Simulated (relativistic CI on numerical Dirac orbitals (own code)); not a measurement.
**Electric-dipole transitions in Th VIII**

Method of calculation: Dirac-Coulomb-Breit CI, KLI orbitals optimised for each configuration, QED by a radiative potential, unscaled Slater integrals (own radial code, finite nucleus).

Configurations in the expansion (outside the closed core [Xe] 4f14 5d10): 6s²6p³, 6s6p⁴, 6s²6p²5f, 6s²6p²6d, 6p⁵, 6s6p³6d, 6s²6p²6f, 6s²6p5f6d, 6s²6p²7s, 6s²6p5f7s, 6s6p³5f, 6s²6p²6g, 6s6p²5f², 6s²6p5f², 6s²5f³, 6s²5f²6d, 6s6p5f²6d, 6s²5f²6f, 6s²5f²7s. Double excitations out of closed p, d and f shells are left out; levels of such configurations are missing from the list, as are those of other unlisted configurations, and high levels can miss mixing partners.

```csv
λ vac (Å),Lower,Upper,A (s⁻¹),log gf,S velocity/length
319.55,6s²6p³ ²P°3/2 [1],6s²6p²6d ²S1/2 [57],6.21e+10,0.28,0.80
320.59,6s²6p³ ²P°3/2 [1],6s²6p²6d ²F5/2 [56],2.93e+10,0.43,0.85
323.97,6s²6p³ ⁴S°3/2 [2],6s²6p²6d ⁴P1/2 [110],8.48e+10,0.43,0.80
325.50,6s²6p³ ⁴S°3/2 [2],6s²6p²6d ⁴P3/2 [109],4.38e+10,0.44,0.81
326.28,6s²6p³ ²P°3/2 [1],6s²6p²6d ⁴P3/2 [53],9.35e+10,0.78,0.82
329.34,6s²6p³ ²D°5/2 [3],6s²6p²6d ²F7/2 [113],4.89e+10,0.80,0.83
332.04,6s²6p³ ²D°5/2 [3],6s²6p²6d ²F7/2 [111],2.13e+10,0.45,0.85
334.25,6s²6p³ ²P°1/2 [4],6s²6p²6d ²D3/2 [130],4.13e+10,0.44,0.81
335.51,6s²6p³ ²P°3/2 [1],6s²6p²6d ⁴P5/2 [48],5.60e+10,0.75,0.81
336.84,6s²6p³ ²D°5/2 [3],6s²6p²6d ²D5/2 [108],4.38e+10,0.65,0.77
337.92,6s²6p²5f ⁴G°5/2 [5],6s²6p5f6d ⁴G5/2 [197],6.14e+10,0.80,0.74
339.26,6s²6p²5f ⁴G°5/2 [5],6s²6p5f6d ⁴F3/2 [193],6.25e+10,0.64,0.69
342.97,6s²6p²5f ⁴G°5/2 [5],6s²6p5f6d ⁴H7/2 [185],5.57e+10,0.90,0.75
346.38,6s²6p²5f ²F°7/2 [6],6s²6p5f6d ²F7/2 [199],2.15e+10,0.49,0.76
347.15,6s²6p²5f ²F°7/2 [6],6s²6p5f6d ⁴G9/2 [198],2.70e+10,0.69,0.75
385.16,6s²6p³ ⁴S°3/2 [2],6s6p⁴ ²D5/2 [74],2.32e+10,0.49,0.73
393.57,6s²6p³ ⁴S°3/2 [2],6s6p³5f ⁶F5/2 [65],1.88e+10,0.42,0.77
399.56,6s²6p³ ²D°5/2 [3],6s6p⁴ ²D5/2 [74],2.61e+10,0.57,0.76
425.82,6s²6p³ ²D°5/2 [3],6s²6p²6d ²G7/2 [55],2.09e+10,0.66,0.84
437.87,6s²6p³ ²P°3/2 [1],6s²6p²6d ⁴F5/2 [26],1.50e+10,0.41,0.85
```

Terms are leading LS components. Brackets give the number of a level in order of energy, since labels repeat. The list gives strong lines, with weight on those to low levels, among the lowest 200 of 2367 levels, so that lines to higher ones, which can be the strongest, are missing. Levels whose partners in the same complex of configurations lie outside the list can be far off, and so can their lines. Rates are taken at the computed energies, electric ones in the length gauge. A velocity-to-length ratio far from 1 marks an uncertain rate.

At this charge configurations can still be misplaced by up to about 7 % of their energy. Levels and lines within the n = 5 or 6 shells can be off by up to 10 % or somewhat more, and those that change n by about 2 %, since core polarisation is missing. Levels that differ in their count of f electrons can be misplaced by several ten thousand cm⁻¹, since the correlation energy of f electrons is missing or only estimated; rates across such gaps can be off by orders of magnitude.

From the table, what is the radiative lifetime of 6s6p⁴ ²D5/2?

The listed rates from this level add up to about 4.94e+10 s⁻¹, 99 % of its decay; with all channels τ = 2.00e-11 s.

LS names give the leading component of a level, which can be under half, so a name can repeat, a term be missing and a line seem to break the LS rules.

Cost: the calculation behind this needed 3.5 s (wall time) on one thread of Intel Xeon Platinum 8375C (Ice Lake). The host was shared, so the time is rough.
